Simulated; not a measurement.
Reactions of `[CH3][Zn][O][Si](C)(C)C`.

Computed with an electronic-structure code on PBE0-D4/def2-TZVP structures; ΔE is electronic, products minus reactants. CCSD(T)/CBS is the MP2 limit (def2-TZVPP, def2-QZVPP) plus CCSD(T) − MP2 in def2-TZVPP, frozen cores. This one scheme is used for every species, atoms too. Functionals use def2-TZVPP. No spin–orbit coupling; open shells (•) take unrestricted orbitals. Spin–orbit coupling would lower the free atoms: a little for C, O, Si. def2 core potentials past Kr. For Te outer-core shells are correlated without core-valence functions, so the limit isn't a true one: a few kJ/mol of doubt a bond, and 10 to 20 or more in all where bonds break to atoms. Scalar relativity is left out up to krypton. One conformer a species, not always the lowest.

```
                                                                               reaction  HF/CBS(def2) (kJ/mol)  LDA (SPW92) (kJ/mol)  MP2/CBS(def2) (kJ/mol)  B97M-V (kJ/mol)
                `[CH3][Zn][O][Si](C)(C)C` + `N=CO` → `[CH3][Zn][O]C=N` + `C[Si](C)(C)O`                     23                    23                      27               22
                   `[CH3][Zn][O][Si](C)(C)C` + H₂Te → `[CH3][Zn][TeH]` + `C[Si](C)(C)O`                    -60                   -55                     -60              -43
                         `[CH3][Zn][O][Si](C)(C)C` + H₂ → `[CH3][ZnH]` + `C[Si](C)(C)O`                     43                    43                      70               42
                        `[CH3][Zn][O][Si](C)(C)C` → 4 C• + 12 H• + O• + Si• + Zn (atom)                   5350                  7969                    7171             7080
                                 `[CH3][Zn][O][Si](C)(C)C` → `C[O][Zn][CH3]` + `C[Si]C`                    454                   471                     494              466
`[CH3][Zn][O][Si](C)(C)C` + `F[Si](F)(F)S` → `[CH3][Zn][S][Si](F)(F)F` + `C[Si](C)(C)O`                    -54                   -57                     -55              -55
                   `[CH3][Zn][O][Si](C)(C)C` + CH₃OH → `C[O][Zn][CH3]` + `C[Si](C)(C)O`                     37                    24                      35               30
                    `[CH3][Zn][O][Si](C)(C)C` + NH₃ → `[CH3][Zn][NH2]` + `C[Si](C)(C)O`                     65                    42                      56               59
```

Question: Give the CCSD(T)/CBS values in the same order. (An estimate is asked.)

Answer: the program gave: 25, -55, 61, 7084, 470, -53, 35, 58 kJ/mol.

Largest T1 diagnostic: 0.017, for Zn (atom).

Wall times of runs on species here (2 to 19 atoms): PBE0-D4/def2-TZVPP single point (15 runs), 0.05 to 9 s each on 2 to 4 threads, plus one NVIDIA H100 GPU for 2 of the runs; CCSD(T)/def2-TZVPP single point (8 runs), 0.1 s to 1.9 min each on 2 threads, plus one NVIDIA H100 GPU for one of the runs; PBE0-D4/def2-TZVP relaxation (15 runs), 0.15 to 57 s each on 2 to 4 threads, plus one NVIDIA H100 GPU for 4 of the runs; PBE0-D4/def2-TZVP vibrational analysis (14 runs), 0.15 s to 2.9 min each on 2 to 4 threads, plus one NVIDIA H100 GPU for 3 of the runs. They ran on AMD EPYC 7R13 or Arm Neoverse V2 (where recorded). Some hosts and some GPUs were shared, so the times are rough. The program was a development build.
